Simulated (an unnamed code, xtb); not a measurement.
One start, two levels: CH8Si3 (intended: SMILES C1[SiH2][SiH2][SiH2]1), flat 2D drawing with 0.05 A of noise.

```xyz
12

C     -0.0043     1.1599    -1.0313
Si     1.4637    -0.2541    -0.4808
Si     0.0382    -1.0520     0.9548
Si    -1.5048     0.3477     0.3806
H     -0.8374     1.8223    -1.3460
H      0.6581     1.5733    -1.7374
H      2.3171     0.4148    -1.3998
H      2.3773    -1.2521     0.1189
H      1.1166    -1.9808     1.4216
H     -0.9240    -1.7225     1.8915
H     -2.3148    -0.2426     1.3630
H     -2.3856     1.1861    -0.1351
```
Charge 0, spin multiplicity 1.

With GFN2-xTB in xtb the first stationary point (very flat minimum (lowest mode 5 cm⁻¹; its symmetry is not resolved)) lies 110.2 kcal/mol below the start; it ends as separated CH4Si + H4Si2 (closest contact Si2···H9 3.3 Å), SMILES C=[SiH2].[SiH2]=[SiH2]; point group C1.

Question: What does PBE0/def2-TZVP, restricted as run in the unnamed code give from the same start?

Answer: A different structure: the first stationary point (minimum) lies 245.9 kcal/mol below the start; the intended bonds are there; point group Cs.
Distances (Å): C1–Si2 1.899, C1–Si4 1.899, C1–H5 1.096, C1–H6 1.091, Si2–Si3 2.351, Si2–H7 1.490, Si2–H8 1.490, Si3–Si4 2.351, Si3–H9 1.490, Si3–H10 1.486, Si4–H11 1.490, Si4–H12 1.490; angles (°): Si2–C1–Si4 97.3, Si2–C1–H5 108.5, Si2–C1–H6 116.8, Si4–C1–H5 108.5, Si4–C1–H6 116.8, H5–C1–H6 108.2, C1–Si2–Si3 89.3, C1–Si2–H7 110.2, C1–Si2–H8 115.6, Si3–Si2–H7 110.5, Si3–Si2–H8 121.6, H7–Si2–H8 108.4, Si2–Si3–Si4 74.6, Si2–Si3–H9 112.4 (the first ones only). GFN2-xTB: Distances between the pieces and their soft modes are only loosely converged. Bonds are judged by distance (1.2 times the sum of covalent radii, 1.32 for bridging hydrogen, 1.5 where pieces are held stiffly; atoms across a flat four-ring of two O, N, S or halogen bridges, and doubly bridged s-block atoms, are not joined).
